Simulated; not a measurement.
Geometry (Å), basis def2-TZVPD:
```xyz
3

Ge     0.00000     0.00000     0.00000
O      0.00000     0.00000    -1.65214
O      0.00000     0.00000     1.65214
```

Output of a run of the program:

```
Functional definition: wB97M-V
integrals: 0.07 GiB planned
782 factors; their error is unknown
integrals: 0.10 GiB planned
178 factors; integrals over basis functions are off by at most 9.9e-5 eV
mean field: 0.89 GiB planned
mean field evaluation 1: about -60581.7310 eV, gradient 6.4e1 eV
mean field evaluation 2: about -60560.8775 eV, gradient 1.0e2 eV
mean field evaluation 4: about -60596.3254 eV, gradient 3.3e0 eV
mean field evaluation 8: about -60596.3676 eV, gradient 1.1e-1 eV
mean field evaluation 16: about -60596.5125 eV, gradient 1.8e-4 eV
mean field evaluation 32: about -60596.5140 eV, gradient 8.3e-5 eV
mean field -60596.51396183 eV, -2226.8808143048 hartree, gradient 1.7e-7 eV, S^2 0.816016; 6 other end points of the search recorded, 0 dependent functions left out
the calculation of the forces begins
reference -60596.51401070 eV, -2226.8808161009 hartree; 24, 23 occupied and 110, 111 virtual orbitals, 782 factors
WARN: the results are in doubt because the forces break the atoms' symmetry
Total energy: -60596.51401070 eV, -2226.8808161009 hartree
Atom 0 at     0.000000     0.000000     0.000000 Å, force    -0.000000    -0.000000     2.651854 eV/Å
Atom 1 at    -0.000000    -0.000000    -1.652143 Å, force    -0.000000     0.000000    -0.821013 eV/Å
Atom 2 at     0.000000     0.000000     1.652143 Å, force     0.000000    -0.000000    -1.830841 eV/Å
Dipole moment:    -0.000000     0.000000    -0.230430 e Å
In doubt: the forces break the atoms' symmetry
```

Problem. Write an input that produces this run.

Solution. Several could match; the one computed here: 
Input:
```yaml
crystal:
  periodic: [false, false, false]
  atoms:
    - {symbol: Ge, position_ang: [0.00000000, 0.00000000, 0.00000000]}
    - {symbol: O, position_ang: [-0.00000000, -0.00000000, -1.65214308]}
    - {symbol: O, position_ang: [0.00000000, 0.00000000, 1.65214308]}
basis:
  gaussian:
    orbitals: def2-TZVPD
hamiltonian:
  xc: {name: wB97M-V}
total_charge: 1
magnetization: {spin_polarized: true, initial_magnetization: 1}
output: {forces: true}
```

The program attaches cautions to this result: asymmetric forces. The unrestricted calculation on the GeO₂⁺ doublet settled on a broken-symmetry solution, with the hole more on one oxygen than on the other (Mulliken charges −0.14 and −0.23) although the two bonds are equally long. The force on Ge and the nonzero dipole belong to that solution.
